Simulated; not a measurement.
All-electron atom: Ba II in [Xe] 6s1.

All-electron calculation, scalar-relativistic Kohn-Sham, PBE, spin-polarised, spherical densities, finite nucleus; open shells are filled with parallel spins first (spin-orbit coupling, left out, can overturn this in heavy ions); Fermi nuclear charge, rms radius 4.8378 fm. Program: a radial shooting solver on a logarithmic mesh with Libxc functionals.

Energy parts (Ry):
total: -16270.0794
kinetic: 17174.4141
electron-nucleus: -39344.3997
Hartree: 6294.5679
exchange-correlation: -394.6617

Orbitals (lengths in bohr, moments of r in powers of bohr; r(90%) holds 90 % of the orbital's charge):
orbital  occ.  eigenvalue (Ry)   <1/r>  r(90%)
1s up       1        -2738.726   60.69  0.0461
1s down     1        -2738.726   60.69  0.0461
2s up       1        -433.2463   13.96   0.170
2s down     1        -433.2459   13.96   0.170
2p up       3        -388.5590   13.27   0.157
2p down     3        -388.5587   13.27   0.157
3s up       1        -91.78406   5.043   0.429
3s down     1        -91.78350   5.043   0.429
3p up       3        -77.45565   4.784   0.435
3p down     3        -77.45508   4.784   0.435
3d up       5        -56.64148   4.535   0.417
3d down     5        -56.64095   4.535   0.417
4s up       1        -18.34451   2.083   0.969
4s down     1        -18.34337   2.083   0.968
4p up       3        -13.72272   1.919    1.04
4p down     3        -13.72144   1.919    1.04
4d up       5         -7.01097   1.654    1.21
4d down     5         -7.00919   1.654    1.21
5s up       1         -2.89230  0.8041    2.36
5s down     1         -2.88626  0.8052    2.35
5p up       3         -1.79351  0.6793    2.80
5p down     3         -1.78343  0.6823    2.78
5d up       0         -0.53391  0.4139    4.87
5d down     0         -0.49883  0.4295    4.62
6s up       1         -0.57810  0.2922    6.19
6p up       0         -0.38378  0.2340    7.72

The highest occupied level is 6s up at -7.866 eV. Summed over all electrons, <r^2> = 65.29 bohr^2, which gives a Langevin (diamagnetic) susceptibility term of -51.7 x 10^-6 cm^3/mol. The spin density at the nucleus is 16.62 e/bohr^3 (1s 0.07, 2s 0.02, 3s 0.00, 4s 0.00, 5s -0.31, 6s 16.85).

Timing: the run behind this took 0.24 s on one thread (processor not recorded).
